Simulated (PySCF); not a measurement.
Mayer bond orders and bond lengths

Compound: C8H9NSi.
SMILES with atom numbers: `[CH:1]#[C:2][C:3](=[CH2:4])[C:5](=[CH2:6])[SiH2:7][CH2:8][C:9]#[N:10]` (hydrogens: H11 on C1; H12, H13 on C4; H14, H15 on C6; H16, H17 on Si7; H18, H19 on C8)

Cartesian coordinates in Å at the GFN2-xTB level; atoms count from 1:
```
atom  x, y, z in Å
C1     3.8597    1.0479   -0.4900
C2     2.8781    0.3856   -0.2928
C3     1.7101   -0.3906   -0.0573
C4     1.8501   -1.6758    0.2833
C5     0.4109    0.2788   -0.2036
C6     0.3610    1.5609   -0.5755
Si7   -1.1538   -0.7256    0.1513
C8    -2.6753    0.4093   -0.1262
C9    -3.8670   -0.3371    0.1097
N10   -4.8076   -0.9595    0.3041
H11    4.7243    1.6173   -0.6616
H12    2.8261   -2.1207    0.3816
H13    1.0038   -2.3110    0.4721
H14    1.2548    2.1316   -0.7761
H15   -0.5699    2.0895   -0.6920
H16   -1.1833   -1.1768    1.5477
H17   -1.2733   -1.8596   -0.7728
H18   -2.6584    1.2604    0.5557
H19   -2.7001    0.7848   -1.1499
```

Bond orders from the PBE0/pcSseg-1 density (PySCF). Geometry: GFN2-xTB, one conformer, isolated molecule.

(1) Where do the orders between heavy atoms depart from those drawn in the SMILES?

(2) Give the Mayer order of every bond, beside its length.

Answers

(1) The largest departure is 0.646, at C1–C2 (drawn triple, 2.354). Drawn single, order below 0.88: C5–Si7 (0.840) and Si7–C8 (0.840). Drawn double or triple, more than 0.30 short of the drawn order: C1–C2 (2.354).

(2) 
```tsv
bond	drawn as	length (Å)	Mayer order
C1–C2	triple	1.200	2.354
C2–C3	single	1.422	0.977
C3–C4	double	1.337	1.920
C3–C5	single	1.469	1.071
C5–C6	double	1.336	1.940
C5–Si7	single	1.893	0.840
Si7–C8	single	1.918	0.840
C8–C9	single	1.426	1.055
C9–N10	triple	1.145	3.049
C1–H11	single	1.049	1.151
C4–H12	single	1.077	0.935
C4–H13	single	1.075	0.924
C6–H14	single	1.079	0.929
C6–H15	single	1.077	0.932
Si7–H16	single	1.468	0.946
Si7–H17	single	1.468	0.945
C8–H18	single	1.091	0.914
C8–H19	single	1.091	0.914
```

Bonds between the same two heavy elements. C–C: lowest C2–C3 (0.977, 1.422 Å), highest C1–C2 (2.354, 1.200 Å); in 2 of the 15 pairs the longer bond (by over 0.003 Å) has the higher order (by 0.02 or more). C–Si: all 2 within 0.02 of one another (0.840 to 0.840).

Problem. Sum the orders of all bonds at each heavy atom with more than one neighbour and set the sums beside the valence in the SMILES.

Solution. C1 3.505 (drawn 4), C2 3.331 (drawn 4), C3 3.968 (drawn 4), C4 3.779 (drawn 4), C5 3.851 (drawn 4), C6 3.801 (drawn 4), Si7 3.571 (drawn 4), C8 3.723 (drawn 4), C9 4.104 (drawn 4). Orders between atoms that aren't bonded are not in these sums.

For a closed shell the Mayer order of atoms A and B is Σ (PS)μν (PS)νμ over the basis functions μ on A and ν on B, with P the density and S the overlap matrix.

Run time: the PBE0/pcSseg-1 NMR shielding run behind this (19 atoms in its input) took 81 s on one thread of Arm Neoverse N1, with a peak memory of 1 GiB. The host was shared with other jobs, which can slow a run.
